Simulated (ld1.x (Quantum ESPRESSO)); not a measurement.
**Configuration tests for Sn (TM)**

```json
{
  "Element": "tin",
  "Generator": "ld1.x (Quantum ESPRESSO) 7.5",
  "Type": "norm-conserving Troullier–Martins (Kleinman–Bylander form)",
  "Functional": "PBE",
  "Relativity": "fully relativistic",
  "Frozen core": "[Kr] 4d10",
  "Valence charge": "4",
  "Reference configuration": "5s2 5p1.75 (charge +0.25)",
  "Partial waves": "5s (bound): rc 2.38 bohr; 5p (bound): rc 3.04 bohr; 5d channel at -0.05 Ry: rc 2.98 bohr",
  "Local potential": "all-electron potential smoothed inside 2.04 bohr (lloc = -1)",
  "Core correction": "none"
}
```

Open shells are filled in proportion to 2j + 1 (rel_dist='average').

Energies are relative to the spin-unpolarised reference configuration 5s2 5p1.75; without spin polarisation the order of configurations can differ from experiment.

```json
{"valence configuration": "5s2 5p2", "charge": "0", "ΔE all-electron (eV)": "-1.115", "error AE − PS (meV)": "+0.4"}
{"valence configuration": "5s2 5p1", "charge": "+1", "ΔE all-electron (eV)": "5.773", "error AE − PS (meV)": "+6.7"}
{"valence configuration": "5s2 5p0", "charge": "+2", "ΔE all-electron (eV)": "19.743", "error AE − PS (meV)": "+73"}
{"valence configuration": "5s2 5p2.3", "charge": "-0.3", "ΔE all-electron (eV)": "-1.967", "error AE − PS (meV)": "+1.4"}
{"valence configuration": "5s1 5p0", "charge": "+3", "ΔE all-electron (eV)": "50.714", "error AE − PS (meV)": "+302"}
{"valence configuration": "5s1 5p3", "charge": "0", "ΔE all-electron (eV)": "5.845", "error AE − PS (meV)": "+17"}
{"valence configuration": "5s1 5p2", "charge": "+1", "ΔE all-electron (eV)": "13.402", "error AE − PS (meV)": "+19"}
```

Levels in the configuration 5s2 5p1:

```
   level  all-electron (eV)  pseudo (eV)
5s j=1/2            -17.804      -17.790
5p j=1/2            -10.648      -10.625
5p j=3/2            -10.078      -10.055
```

Run time: the run behind this took 1.6 s (wall time) on one thread (processor not recorded).
